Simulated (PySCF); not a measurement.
Isomers of C5H8O4Si.

All values: PBE0/pcSseg-1 (PySCF) at GFN2-xTB geometries, gas phase, one conformer each.

**Question.** Rank by the highest IAO charge on any atom, highest value first.
A. `[CH2:1]=[CH:2][C@@H:3]1[O:4][C:5](=[O:6])[O:7][C@H:8]1[O:9][SiH3:10]` with C1–C2–C3–O4 6°, O7–C8–O9–Si10 15°, C2–C3–O4–C5 -109°, C3–O4–C5–O6 176°, O4–C5–O7–C8 -7°, C5–O7–C8–O9 -107°
B. `[CH3:1][SiH2:2][C:3](=[O:4])[O:5][C@H:6]1[CH2:7][C:8](=[O:9])[O:10]1` with C1–Si2–C3–O4 95°, Si2–C3–O5–C6 174°, C3–O5–C6–C7 147°
C. `[CH3:1][O:2][SiH:3]([C:4]#[C:5][C:6](=[O:7])[OH:8])[O:9][CH3:10]` with C1–O2–Si3–C4 -60°, C5–C6–O8–H 180°, O2–Si3–O9–C10 175°
D. `[CH3:1][O:2]/[CH:3]=[C:4](\[O:5][CH:6]=[O:7])[C:8](=[O:9])[SiH3:10]` with C1–O2–C3–C4 -174°, C3–C4–O5–C6 53°, C4–O5–C6–O7 2°, C3–C4–C8–O9 3°
E. `[O:1]=[CH:2][O:3]/[CH:4]=[CH:5]/[C@H:6]1[CH2:7][O:8][SiH2:9][O:10]1` with O1–C2–O3–C4 0°, C2–O3–C4–C5 180°, C4–C5–C6–C7 120°, C5–C6–C7–O8 97°, C6–C7–O8–Si9 18°, C7–O8–Si9–O10 -6°, O8–Si9–O10–C6 -9°
F. `[CH2:1]=[C:2]([CH:3]=[O:4])[O:5][SiH2:6][C:7](=[O:8])[O:9][CH3:10]` with C1–C2–C3–O4 -176°, C1–C2–O5–Si6 -165°, C2–O5–Si6–C7 51°, O5–Si6–C7–O8 -1°, Si6–C7–O9–C10 180°

**Answer.** C (+1.361 e), E (+1.214 e), F (+0.959 e), A (+0.848 e), B (+0.743 e), D (+0.545 e).

**Question.** Rank by the highest Hirshfeld charge on any atom, highest value first.
A. `[CH3:1][SiH2:2][C:3](=[O:4])[O:5][C@H:6]1[CH2:7][C:8](=[O:9])[O:10]1` with C1–Si2–C3–O4 95°, Si2–C3–O5–C6 174°, C3–O5–C6–C7 147°
B. `[CH2:1]=[C:2]([CH:3]=[O:4])[O:5][SiH2:6][C:7](=[O:8])[O:9][CH3:10]` with C1–C2–C3–O4 -176°, C1–C2–O5–Si6 -165°, C2–O5–Si6–C7 51°, O5–Si6–C7–O8 -1°, Si6–C7–O9–C10 180°
C. `[O:1]=[CH:2][O:3]/[CH:4]=[CH:5]\[C@H:6]1[CH2:7][O:8][SiH2:9][O:10]1` with O1–C2–O3–C4 0°, C2–O3–C4–C5 179°, C4–C5–C6–C7 99°, C5–C6–C7–O8 99°, C6–C7–O8–Si9 16°, C7–O8–Si9–O10 -6°, O8–Si9–O10–C6 -8°
D. `[CH3:1][C:2](=[O:3])[O:4][SiH2:5][O:6][C:7]([CH3:8])=[C:9]=[O:10]` with C1–C2–O4–Si5 179°, C2–O4–Si5–O6 -179°, O4–Si5–O6–C7 180°, Si5–O6–C7–C8 -10°
E. `[CH2:1]=[CH:2][C@@H:3]1[O:4][SiH2:5][O:6][C@H:7]([CH:8]=[O:9])[O:10]1` with C1–C2–C3–O4 -4°, O6–C7–C8–O9 -1°, C2–C3–O4–Si5 -101°, C3–O4–Si5–O6 -10°, O4–Si5–O6–C7 19°, Si5–O6–C7–C8 81°
F. `[CH3:1][O:2]/[CH:3]=[C:4](/[O:5][CH:6]=[O:7])[C:8](=[O:9])[SiH3:10]` with C1–O2–C3–C4 -178°, C3–C4–O5–C6 -14°, C4–O5–C6–O7 2°, C3–C4–C8–O9 -1°

**Answer.** C (+0.471 e), E (+0.459 e), D (+0.448 e), B (+0.369 e), A (+0.357 e), F (+0.280 e).

**Question.** Rank by HOMO–LUMO gap, highest first.
A. `[CH3:1][SiH2:2][C:3](=[O:4])[O:5][C@H:6]1[CH2:7][C:8](=[O:9])[O:10]1` with C1–Si2–C3–O4 95°, Si2–C3–O5–C6 174°, C3–O5–C6–C7 147°
B. `[CH3:1][C:2](=[O:3])[O:4][SiH2:5][O:6][C:7]([CH3:8])=[C:9]=[O:10]` with C1–C2–O4–Si5 179°, C2–O4–Si5–O6 -179°, O4–Si5–O6–C7 180°, Si5–O6–C7–C8 -10°
C. `[CH2:1]=[CH:2][C@@H:3]1[O:4][C:5](=[O:6])[O:7][C@H:8]1[O:9][SiH3:10]` with C1–C2–C3–O4 6°, O7–C8–O9–Si10 15°, C2–C3–O4–C5 -109°, C3–O4–C5–O6 176°, O4–C5–O7–C8 -7°, C5–O7–C8–O9 -107°
D. `[O:1]=[CH:2][O:3]/[CH:4]=[CH:5]\[C@H:6]1[CH2:7][O:8][SiH2:9][O:10]1` with O1–C2–O3–C4 0°, C2–O3–C4–C5 179°, C4–C5–C6–C7 99°, C5–C6–C7–O8 99°, C6–C7–O8–Si9 16°, C7–O8–Si9–O10 -6°, O8–Si9–O10–C6 -8°
E. `[CH2:1]=[C:2]([CH:3]=[O:4])[O:5][SiH2:6][C:7](=[O:8])[O:9][CH3:10]` with C1–C2–C3–O4 -176°, C1–C2–O5–Si6 -165°, C2–O5–Si6–C7 51°, O5–Si6–C7–O8 -1°, Si6–C7–O9–C10 180°
F. `[CH3:1][O:2][SiH:3]([C:4]#[C:5][C:6](=[O:7])[OH:8])[O:9][CH3:10]` with C1–O2–Si3–C4 -60°, C5–C6–O8–H 180°, O2–Si3–O9–C10 175°

**Answer.** C (7.91 eV), A (7.10 eV), D (6.74 eV), F (6.60 eV), E (5.20 eV), B (4.72 eV).

All values together:

```tsv
SMILES	μ (D)	HOMO (eV)	LUMO (eV)	lowest IAO charge (e)	highest IAO charge (e)	lowest Hirshfeld charge (e)	highest Hirshfeld charge (e)
CO/C=C(\OC=O)C(=O)[SiH3]	2.84	-6.97	-1.83	-0.424 (O)	+0.545 (Si)	-0.249 (O)	+0.289 (Si)
CO[SiH](C#CC(=O)O)OC	1.53	-8.33	-1.73	-0.627 (O)	+1.361 (Si)	-0.257 (O)	+0.479 (Si)
C=C[C@@H]1O[SiH2]O[C@@H](C=O)O1	1.74	-7.52	-1.45	-0.658 (O)	+1.205 (Si)	-0.240 (O)	+0.460 (Si)
O=CO/C=C\[C@H]1CO[SiH2]O1	1.42	-7.47	-0.73	-0.651 (O)	+1.214 (Si)	-0.245 (O)	+0.471 (Si)
C[SiH2]C(=O)O[C@H]1CC(=O)O1	3.63	-8.15	-1.05	-0.711 (C)	+0.743 (Si)	-0.247 (O)	+0.357 (Si)
C=C[C@@H]1OC(=O)O[C@H]1O[SiH3]	3.90	-8.25	-0.34	-0.630 (O)	+0.848 (Si)	-0.271 (O)	+0.377 (Si)
C=C[C@@H]1O[SiH2]O[C@H](C=O)O1	1.67	-7.45	-1.53	-0.648 (O)	+1.212 (Si)	-0.233 (O)	+0.459 (Si)
CC(=O)O[SiH2]OC(C)=C=O	0.67	-6.19	-1.48	-0.595 (O)	+1.213 (Si)	-0.258 (O)	+0.448 (Si)
O=CO/C=C/[C@H]1CO[SiH2]O1	1.26	-7.51	-0.69	-0.651 (O)	+1.214 (Si)	-0.245 (O)	+0.471 (Si)
C=C(C=O)O[SiH2]C(=O)OC	1.07	-7.31	-2.11	-0.569 (O)	+0.959 (Si)	-0.260 (O)	+0.369 (Si)
O=CO[C@@H]1OCC(=O)C[SiH2]1	0.98	-7.31	-0.94	-0.593 (C)	+0.747 (Si)	-0.251 (O)	+0.353 (Si)
CO/C=C(/OC=O)C(=O)[SiH3]	2.50	-6.74	-1.81	-0.444 (O)	+0.541 (Si)	-0.236 (O)	+0.280 (Si)
```

Conformers: `[CH3:1][O:2]/[CH:3]=[C:4](\[O:5][CH:6]=[O:7])[C:8](=[O:9])[SiH3:10]` with C1–O2–C3–C4 -174°, C3–C4–O5–C6 53°, C4–O5–C6–O7 2°, C3–C4–C8–O9 3°; `[CH3:1][O:2][SiH:3]([C:4]#[C:5][C:6](=[O:7])[OH:8])[O:9][CH3:10]` with C1–O2–Si3–C4 -60°, C5–C6–O8–H 180°, O2–Si3–O9–C10 175°; `[CH2:1]=[CH:2][C@@H:3]1[O:4][SiH2:5][O:6][C@@H:7]([CH:8]=[O:9])[O:10]1` with C1–C2–C3–O4 -3°, O6–C7–C8–O9 158°, C2–C3–O4–Si5 -110°, C3–O4–Si5–O6 -32°, O4–Si5–O6–C7 5°, Si5–O6–C7–C8 -88°; `[O:1]=[CH:2][O:3]/[CH:4]=[CH:5]\[C@H:6]1[CH2:7][O:8][SiH2:9][O:10]1` with O1–C2–O3–C4 0°, C2–O3–C4–C5 179°, C4–C5–C6–C7 99°, C5–C6–C7–O8 99°, C6–C7–O8–Si9 16°, C7–O8–Si9–O10 -6°, O8–Si9–O10–C6 -8°; `[CH3:1][SiH2:2][C:3](=[O:4])[O:5][C@H:6]1[CH2:7][C:8](=[O:9])[O:10]1` with C1–Si2–C3–O4 95°, Si2–C3–O5–C6 174°, C3–O5–C6–C7 147°; `[CH2:1]=[CH:2][C@@H:3]1[O:4][C:5](=[O:6])[O:7][C@H:8]1[O:9][SiH3:10]` with C1–C2–C3–O4 6°, O7–C8–O9–Si10 15°, C2–C3–O4–C5 -109°, C3–O4–C5–O6 176°, O4–C5–O7–C8 -7°, C5–O7–C8–O9 -107°; `[CH2:1]=[CH:2][C@@H:3]1[O:4][SiH2:5][O:6][C@H:7]([CH:8]=[O:9])[O:10]1` with C1–C2–C3–O4 -4°, O6–C7–C8–O9 -1°, C2–C3–O4–Si5 -101°, C3–O4–Si5–O6 -10°, O4–Si5–O6–C7 19°, Si5–O6–C7–C8 81°; `[CH3:1][C:2](=[O:3])[O:4][SiH2:5][O:6][C:7]([CH3:8])=[C:9]=[O:10]` with C1–C2–O4–Si5 179°, C2–O4–Si5–O6 -179°, O4–Si5–O6–C7 180°, Si5–O6–C7–C8 -10°; `[O:1]=[CH:2][O:3]/[CH:4]=[CH:5]/[C@H:6]1[CH2:7][O:8][SiH2:9][O:10]1` with O1–C2–O3–C4 0°, C2–O3–C4–C5 180°, C4–C5–C6–C7 120°, C5–C6–C7–O8 97°, C6–C7–O8–Si9 18°, C7–O8–Si9–O10 -6°, O8–Si9–O10–C6 -9°; `[CH2:1]=[C:2]([CH:3]=[O:4])[O:5][SiH2:6][C:7](=[O:8])[O:9][CH3:10]` with C1–C2–C3–O4 -176°, C1–C2–O5–Si6 -165°, C2–O5–Si6–C7 51°, O5–Si6–C7–O8 -1°, Si6–C7–O9–C10 180°; `[O:1]=[CH:2][O:3][C@@H:4]1[O:5][CH2:6][C:7](=[O:8])[CH2:9][SiH2:10]1` with O1–C2–O3–C4 -2°, C2–O3–C4–O5 -127°, O3–C4–O5–C6 -62°, C4–O5–C6–C7 -63°, O5–C6–C7–O8 171°, C6–C7–C9–Si10 60°; `[CH3:1][O:2]/[CH:3]=[C:4](/[O:5][CH:6]=[O:7])[C:8](=[O:9])[SiH3:10]` with C1–O2–C3–C4 -178°, C3–C4–O5–C6 -14°, C4–O5–C6–O7 2°, C3–C4–C8–O9 -1°.

Timing: 12 timed runs behind this (PBE0/pcSseg-1 NMR shielding; inputs of 18 atoms) needed 42 s to 3 min of wall time each (median 81 s), on one thread of various Arm Neoverse and Intel Xeon processors. The hosts were shared, so the times are rough.
